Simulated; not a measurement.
Program: an electronic-structure code.

input.yaml

```yaml
crystal:
  periodic: [false, false, false]
  atoms:
    - { symbol: B, position_ang: [-1.035086, -0.809817, 1.940924] }
    - { symbol: C, position_ang: [-0.099123, -1.437803, 0.850687] }
    - { symbol: C, position_ang: [0.595886, -0.429135, -0.069304] }
    - { symbol: S, position_ang: [-0.74957, 0.39992, -1.132402] }
    - { symbol: C, position_ang: [0.25475, 1.828132, -1.842833] }
    - { symbol: H, position_ang: [-0.840334, 0.303318, 2.335942] }
    - { symbol: H, position_ang: [-1.900878, -1.45694, 2.456012] }
    - { symbol: H, position_ang: [-0.610927, -2.209653, 0.25845] }
    - { symbol: H, position_ang: [0.673252, -1.99239, 1.423071] }
    - { symbol: H, position_ang: [1.087455, 0.35894, 0.50984] }
    - { symbol: H, position_ang: [1.322323, -0.892829, -0.743328] }
    - { symbol: H, position_ang: [0.61876, 2.469455, -1.036981] }
    - { symbol: H, position_ang: [1.090362, 1.44593, -2.433516] }
    - { symbol: H, position_ang: [-0.885086, -0.709817, 1.940924] }
basis:
  gaussian: { orbitals: "6-31G" }
hamiltonian:
  xc: b3lyp
  dispersion: d4
neb:
  order_check: false
  images: 7
  f_tol: 0.03
  max_iterations: 8
  final_atoms:
    - { symbol: B, position_ang: [-0.28170893, -0.1721582, 1.65185527] }
    - { symbol: C, position_ang: [0.02477295, -1.81623234, 0.454047] }
    - { symbol: C, position_ang: [0.40143754, -0.7616998, -0.32894948] }
    - { symbol: S, position_ang: [-0.6748754, -0.06649271, -1.61211752] }
    - { symbol: C, position_ang: [-0.02207907, 1.70471516, -1.64160594] }
    - { symbol: H, position_ang: [0.14462597, 0.87819686, 1.23590874] }
    - { symbol: H, position_ang: [-1.47549724, -0.24312265, 1.65432482] }
    - { symbol: H, position_ang: [-0.96057588, -2.25857985, 0.36605297] }
    - { symbol: H, position_ang: [0.76717036, -2.38060524, 1.00459883] }
    - { symbol: H, position_ang: [0.38027482, -0.60871934, 2.55002967] }
    - { symbol: H, position_ang: [1.42295254, -0.39694895, -0.32885955] }
    - { symbol: H, position_ang: [-0.22548146, 2.17384853, -0.6789047] }
    - { symbol: H, position_ang: [1.04786972, 1.70462278, -1.8571437] }
    - { symbol: H, position_ang: [-0.56168592, 2.21407573, -2.44023841] }
  initial_path: idpp
```

Run as:

```bash
$ dft run input.yaml --threads 1 --pin off --max-ram 2048MiB --backend cpu --events-out ev --progress --plain --runs-dir out
```

Question: What happens when this is run, and what is wrong with the input?

Answer: The last atom was typed 0.18 Å from the first. The program accepted the input, but its numbers aren't properties of this system. The run was cut off at its time limit.

```
WARN: NEB end point (image 0): max|allowed force component| = 1.385e3 eV/Å (the criterion of neb.relax_end_points is 1.000e-2). That is over neb.f_tol: it is no minimum, so the barrier can be far off. Relax it first
NEB end point (image 8): max|allowed force component| = 1.932e-2 eV/Å (the criterion of neb.relax_end_points is 1.000e-2)
NEB iter   1: max|band force component| = 2.494e1 eV/Å  barrier→ = 0.0000 eV  barrier← = 202.2883 eV  Δτ_max = 0.2000 Å  (407 SCF iters)
NEB iter   2: max|band force component| = 3.619e0 eV/Å  barrier→ = 0.0000 eV  barrier← = 202.2883 eV  Δτ_max = 0.2000 Å  (296 SCF iters)
Error: SIGTERM received: run cancelled behind 268 evaluations of the mean field
```

Timing: the B3LYP-D4/6-31G path search behind this (14 atoms in its input) was stopped at its time limit after 90 s of wall time on one thread of Arm Neoverse V1, with a peak memory of 0.16 GiB. The host was shared with other jobs. The program was a development build.
